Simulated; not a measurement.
Reaction (isomerisation): `C[Si@H]1O[C@@H]1I` → `IC1C[SiH2]O1`

Calculated with an electronic-structure code (gas phase, PBE0-D4/def2-TZVP geometries, no zero-point term in ΔE). CCSD(T)/CBS is the MP2 limit (def2-TZVPP, def2-QZVPP) plus CCSD(T) − MP2 in def2-TZVPP, frozen cores. DFT in def2-TZVPP. B3LYP here is the variant with VWN-RPA as its local correlation; programs differ in this. def2 core potentials past Kr. For I outer-core shells are correlated without core-valence functions, which leaves a few kJ/mol of doubt a bond.

Q: Is it downhill or uphill in electronic energy at CCSD(T)/CBS, and by how much? (Best estimate.)

A: Computed: Downhill: ΔE = -41.1 kJ/mol.

Q: What do these levels give: B3LYP-D4, MP2/def2-TZVPP, SCS-MP2/def2-TZVPP, MP2/def2-QZVPP, SCS-MP2/def2-QZVPP, CCSD/CBS(def2)? (An estimate is asked.)

A: The calculation gave: B3LYP-D4 -37.4, MP2/def2-TZVPP -42.5, SCS-MP2/def2-TZVPP -44.5, MP2/def2-QZVPP -41.2, SCS-MP2/def2-QZVPP -43.2, CCSD/CBS(def2) -43.3 kJ/mol.

Largest T1 diagnostic among the species: 0.012.

In def2-TZVPP, CCSD(T) changes the Hartree–Fock value by +12.7 kJ/mol (the triples alone add +2.2 kJ/mol) and MP2 changes it by +13.1 kJ/mol. The D4 term adds −4.7 kJ/mol with B3LYP and −2.3 kJ/mol with PBE0; it sums over pairs of atoms, weighted by their polarisabilities, and B3LYP, whose exchange is more repulsive, gets the larger term. From PBE to PBE0 (25 % exact exchange), in def2-TZVPP and without D4, ΔE moves by −10.0 kJ/mol.

Wall times of runs on species here (10 atoms): PBE0-D4/def2-TZVPP single point (2 runs), 1.2 to 4 s each; B3LYP-D4/def2-TZVPP single point (2 runs), 1.9 to 6.5 s each; MP2/def2-QZVPP single point (2 runs), 8 to 27 s each; PBE0-D4/def2-TZVP relaxation (2 runs), 14 to 65 s each; CCSD(T)/def2-TZVPP single point (2 runs), 74 s to 5.3 min each. They ran on 4 threads of AMD EPYC 9R45 or Arm Neoverse V2. The hosts were shared with other jobs. The program was a development build.
